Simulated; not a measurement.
Program: an electronic-structure code.

Input:

```yaml
accuracy: low
crystal:
  lattice:
    - [5.02, 0.0, 0.0]
    - [2.51, 4.347448, 0.0]
    - [0.0, 0.0, 19.07122]
  atoms:
    - { symbol: Co, position: [0.0, 0.0, 0.052435], spin: 1.8 }
    - { symbol: Co, position: [0.5, 0.0, 0.052435], spin: 1.8 }
    - { symbol: Co, position: [0.0, 0.5, 0.052435], spin: 1.8 }
    - { symbol: Co, position: [0.5, 0.5, 0.052435], spin: 1.8 }
    - { symbol: Co, position: [-0.1666667, 0.3333333, 0.1591723], spin: 1.8 }
    - { symbol: Co, position: [0.3333333, 0.3333333, 0.1591723], spin: 1.8 }
    - { symbol: Co, position: [-0.1666667, 0.8333333, 0.1591723], spin: 1.8 }
    - { symbol: Co, position: [0.3333333, 0.8333333, 0.1591723], spin: 1.8 }
    - { symbol: Co, position: [0.0, 0.0, 0.2659096], spin: 1.8 }
    - { symbol: Co, position: [0.5, 0.0, 0.2659096], spin: 1.8 }
    - { symbol: Co, position: [0.0, 0.5, 0.2659096], spin: 1.8 }
    - { symbol: Co, position: [0.5, 0.5, 0.2659096], spin: 1.8 }
    - { symbol: O, position: [0.6621033, 0.1692342, 0.4768824], spin: 1.0 }
    - { symbol: O, position: [0.3951016, 0.1775379, 0.4795042] }
magnetization:
  spin_polarized: true
basis:
  ecutwfc: 420.0
kpoints:
  mp_grid: { grid: [3, 3, 1] }
hamiltonian:
  xc: pbe
scf:
  occupations: { method: fermi_dirac, width: 0.05 }
  lower_state_search: "off"
  max_iter: 57
md:
  timestep: 1
  n_steps: 25
  ensemble: nvt_langevin
  initial_velocities: zero
  seed: 986351
  initial_site_velocities:
    - { site: 12, velocity: [0.0, 0.0, -0.015532] }
    - { site: 13, velocity: [0.0, 0.0, -0.015532] }
  constraints: [{ sites: [0, 1, 2, 3] }]
  pressure: 1.0
```

Run as:

```bash
$ dft run input.yaml --threads 4 --pin off --max-ram 10240MiB --backend cpu --events-out ev --progress --plain --runs-dir out
```

Task: What does the program answer?

Result: The input was rejected before any iteration.

```
Error: 3 input errors — fix all and re-run
  1. invalid value for `md.temperature`: is required — the nvt_* ensembles, npt_langevin and the maxwell_boltzmann velocity draw need a target temperature in K
  2. invalid value for `md.pressure`: only applies to ensemble: npt_langevin — drop it or switch ensemble
  3. invalid value for `md.initial_site_velocities`: a typed velocity only applies to ensemble: nve — a thermostat acts on every atom and takes it away within about 1/md.friction (nvt_langevin, npt_langevin) or a few md.nose_hoover.tau (nvt_nose_hoover); run nve, or drop the list
```

Time and hardware: the PBE dynamics run behind this (14 atoms in its input) lasted 0.02 s of wall time on 4 threads of Intel Xeon Platinum 8488C (Sapphire Rapids). The host was shared with other jobs. The program was a development build.
